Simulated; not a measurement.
Problem. Neutral copernicium is in [Rn] 5f14 6d10 7s2. Calculated with a radial shooting solver on a logarithmic mesh with Libxc functionals: scalar-relativistic Kohn-Sham, r2SCAN, spin-polarised, spherical densities, finite nucleus; meta-GGA in the generalised Kohn-Sham scheme; Fermi nuclear charge, rms radius of each element as measured or else 0.836 A^(1/3) + 0.57 fm. Open shells are filled with parallel spins first. One electron is removed from 6p, 6d, 5f, 7s in turn, with full relaxation. Which removal costs least, and what does each cost?

Solution. 7s 13.328 eV; 6d 13.365 eV; 6p 68.456 eV; 5f 82.310 eV. The 7s electron leaves first.

Time and hardware: 5 timed runs behind this took 0.34 to 3.8 s of wall time each (median 0.34 s), on one thread (processor not recorded).
